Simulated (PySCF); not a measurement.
# Ionisation energy of Md⁸⁶⁺ by level of theory

Md⁸⁶⁺ [Ne] 3s2 3p3 (4S) → Md⁸⁷⁺ [Ne] 3s2 3p2 (3P), as a difference of total energies. Computed with PySCF 2.14 in an uncontracted even-tempered set (16 s from 34 bohr⁻², ratio 2.5; 13 p from 44 bohr⁻², ratio 2.5; 4 d from 160 bohr⁻², ratio 2.7; 4 f from 250 bohr⁻², ratio 2.7), with scalar relativity by spin-free X2C-1e. Correlated levels: outer shells: 1s2 frozen; virtual orbitals above 40 to 60 times the deepest correlated orbital energy dropped. The calculations carry no spin-orbit coupling.

| method | ionisation energy (eV) |
| --- | --- |
| UHF | 13199.1 |
| MP2 (outer shells) | 13200.1 |
| SCS-MP2 (outer shells) | 13199.8 |
| CCSD (outer shells) | 13200.1 |
| CCSD(T) (outer shells) | 13200.1 |

Spin-orbit coupling is strong in these open shells (close to jj coupling). The scalar numbers leave it out and a first-order estimate fails, so it can dominate the gap to the real levels.

The ground level that NIST lists for one species does not belong to the high-spin term computed here, so part of any gap is the choice of state.

Breit and QED terms and the two-electron picture change are absent.

For comparison: 12680 ± 240 eV (theoretical estimate listed by NIST; NIST Atomic Spectra Database, ionization energies).
